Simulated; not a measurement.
Reactions of CH₆SiTe, SMILES `C[SiH2][TeH]`.

Isolated molecules relaxed with PBE0-D4/def2-TZVP; ΔE leaves out vibrations. CCSD(T)/CBS adds triple-zeta CCSD(T) − MP2 to the extrapolated MP2 energy (def2 sets, frozen cores). This one scheme is used for every species, atoms too. Open shells (•) are unrestricted, without spin–orbit coupling. Spin–orbit coupling would lower the free atoms: a little for F. def2 core potentials past Kr. For Sb, Se, Te outer-core shells are correlated without core-valence functions, so the limit isn't a true one: a few kJ/mol of doubt a bond, and 10 to 20 or more in all where bonds break to atoms. Scalar relativity is left out up to krypton. Each species was taken in one conformer, which may not be the lowest.

Problem. Order these by ΔE at CCSD(T)/CBS, lowest first. (Estimate.)
A. `C[SiH2][TeH]` + `OB(O)S` → `C[SiH2]SB(O)O` + H₂Te
B. `C[SiH2][TeH]` + `OC(F)[SeH]` → `COC(F)[SeH]` + `[SiH3][TeH]`
C. `C[SiH2][TeH]` + `[SH][SbH2]` → `C[SiH2][SbH][SH]` + H₂Te
D. `C[SiH2][TeH]` + `[CH3][ZnH]` → `[CH3][Zn][TeH]` + `C[SiH3]`
E. `C[SiH2][TeH]` + F• → `C[SiH2][Te]`• + H–F

Solution. E (-278.8 kJ/mol), D (-69.7 kJ/mol), A (-5.9 kJ/mol), C (+27.5 kJ/mol), B (+97.5 kJ/mol).

Largest T1 diagnostic: 0.014, for `[CH3][ZnH]`.

Wall-clock times of runs on species here: PBE0-D4/def2-TZVP vibrational analysis (12 runs), 1.2 s to 5.5 min each. They ran on 2 to 4 threads of various AMD EPYC, Arm Neoverse and Intel Xeon processors (where recorded). Some shared hosts; development build.
